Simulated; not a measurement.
Reactions of CH₈NPSi₂ (`[SiH3]CN1[SiH2]P1`).

Gas-phase electronic energies from the program, PBE0-D4/def2-TZVP geometries. CCSD(T)/CBS is the MP2 limit (def2-TZVPP, def2-QZVPP) plus CCSD(T) − MP2 in def2-TZVPP, frozen cores. This one scheme is used for every species, atoms too. For atomizations the MP2-based limit and the directly extrapolated one differ by several kJ/mol either way, and by 10 to 25 for some Ge, Se and Sn compounds, so smaller differences from it don't rank the levels. Functionals use def2-TZVPP. Open shells (•) are unrestricted, without spin–orbit coupling. Spin–orbit coupling would lower the free atoms: a little for C, Si. One conformer a species, not always the lowest.

| reaction | CCSD(T)/CBS(def2) (kJ/mol) |
| --- | --- |
| `[SiH3]CN1[SiH2]P1` + `BS` → `[SiH3]CBS` + `N1[SiH2]P1` | -93 |
| `[SiH3]CN1[SiH2]P1` → `[CH2]` (triplet) + `[SiH3]N1[SiH2]P1` | 325 |
| `[SiH3]CN1[SiH2]P1` + `CCl` → `[SiH3]CCCl` + `N1[SiH2]P1` | ? |
| `[SiH3]CN1[SiH2]P1` → C• + 8 H• + N• + P• + 2 Si• | 4148 |

Question: Fill in the missing values. (An estimate is asked.)

Answer: the program gave: `[SiH3]CN1[SiH2]P1` + `CCl` → `[SiH3]CCCl` + `N1[SiH2]P1`: -36.7 kJ/mol.

Largest T1 diagnostic: 0.015, for `BS`.

Wall-clock times of runs on species here (3 to 13 atoms): PBE0-D4/def2-TZVPP single point (8 runs), 0.5 to 4.9 s each; PBE0-D4/def2-TZVP vibrational analysis (8 runs), 1.9 s to 3.5 min each. They ran on 2 to 4 threads of various AMD EPYC, Arm Neoverse and Intel Xeon processors (where recorded). Some hosts were shared, so the times are rough. The program was a development build.
